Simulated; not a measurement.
A set of 12 reactions (ligand exchange), with CCSD(T)/CBS values in kJ/mol:

```csv
reaction,ΔE
`C#C[SiH2][GaH2]` + H–F → `F[SiH2][GaH2]` + `C#C`,-78.8
`[Li][S]C` + H₂S → `[Li][SH]` + CH₃SH,-25.9
`O[SiH2][SnH2][SiH3]` + H₂Se → `O[SiH2][SeH]` + `[SiH3][SnH3]`,-46.9
`[OH][Ga]([SH])[SH]` + CH₃OH → `C[O][Ga]([SH])[SH]` + H₂O,-2.7
`C[SiH](Cl)CCl` + H₂S → `S[SiH](Cl)CCl` + CH₄,-58.3
`O=CC(O)[SiH2]O` + `[CH3][AlH][OH]` → `[CH3][AlH][O][SiH2]O` + `O=CCO`,-133.9
`[SiH3][SiH2]BCl` + `O=C(O)O` → `O=C(O)O[SiH2][SiH3]` + `BCl`,-90.2
`CO[Si](C)(F)[SeH]` + NH₃ → `CO[Si](C)(N)F` + H₂Se,-5.3
`NB(Cl)O[SiH3]` + `OC=S` → `NB(Cl)OC=S` + `O[SiH3]`,11.5
`OC[SiH](O)[SiH3]` + H₂Se → `O[SiH]([SiH3])[SeH]` + CH₃OH,-90.0
`CCO[Si](C)(F)F` + H–F → `C[Si](F)(F)F` + `CCO`,-33.3
`CB1O[SiH]1[GeH3]` + `NC#CO` → `NC#C[O][GeH3]` + `CB1O[SiH2]1`,-10.0
```

Program: an electronic-structure code. Geometries: PBE0-D4/def2-TZVP. ΔE: electronic, gas phase. CCSD(T)/CBS is the MP2 limit (def2-TZVPP, def2-QZVPP) plus CCSD(T) − MP2 in def2-TZVPP, frozen cores. This one scheme is used for every species. DFT in def2-TZVPP. B3LYP here is the variant with VWN-RPA as its local correlation; programs differ in this. Elements past krypton have def2 core potentials. For Ga, Ge, Li, Se, Sn outer-core shells are correlated without core-valence functions, which leaves a few kJ/mol of doubt a bond. Scalar relativity is left out up to krypton. One conformer a species, not always the lowest.

(1) Give the mean, mean absolute and largest difference (level minus CCSD(T)/CBS, kJ/mol) for: r2SCAN-D4, PBE0-D4, ωB97M-V, B2PLYP, PBE, PBE0, B3LYP, HF/def2-TZVPP, CCSD/def2-TZVPP, HF/def2-QZVPP, MP2/def2-QZVPP, SCS-MP2/def2-QZVPP, HF/CBS(def2), MP2/CBS(def2). (An estimate is asked.)

The largest T1 diagnostic in the set is 0.018, for `OC=S` (customary mark 0.02).

CCSD(T)/CBS is a level of theory with its own doubt, and the functionals carry their triple-zeta basis error, so these figures describe this set and don't rank the functionals.

Results:

(1) The program gave:
```tsv
level	mean	mean absolute	largest
r2SCAN-D4	1.0	3.6	8.6
PBE0-D4	4.4	4.9	17.1
ωB97M-V	-0.6	3.3	6.3
B2PLYP	-2.3	3.8	-7.2
PBE	5.9	7.7	25.9
PBE0	3.4	5.0	18.8
B3LYP	-1.6	5.1	-11.6
HF/def2-TZVPP	-10.5	13.7	-33.7
CCSD/def2-TZVPP	-1.5	3.6	-8.3
HF/def2-QZVPP	-11.2	14.6	-36.0
MP2/def2-QZVPP	-1.8	3.1	-7.7
SCS-MP2/def2-QZVPP	-3.6	3.9	-13.9
HF/CBS(def2)	-11.3	14.8	-36.3
MP2/CBS(def2)	-1.4	3.5	-7.5
```

Wall-clock times of runs on species here (2 to 15 atoms): PBE0-D4/def2-TZVPP single point (43 runs), 0.15 to 8 s each on 2 to 4 threads, plus one NVIDIA H100 GPU for 4 of the runs; wB97M-V/def2-TZVPP single point (43 runs), 0.55 to 21 s each on 2 to 4 threads, plus one NVIDIA H100 GPU for 4 of the runs; MP2/def2-QZVPP single point (30 runs), 3.3 to 39 s each on 2 to 4 threads, plus one NVIDIA H100 GPU for 5 of the runs; PBE0-D4/def2-TZVP vibrational analysis (31 runs), 0.8 s to 3.6 min each on 2 to 4 threads. They ran on various AMD EPYC, Arm Neoverse and Intel Xeon processors (where recorded). Some hosts and some GPUs were shared, and the program was a development build.
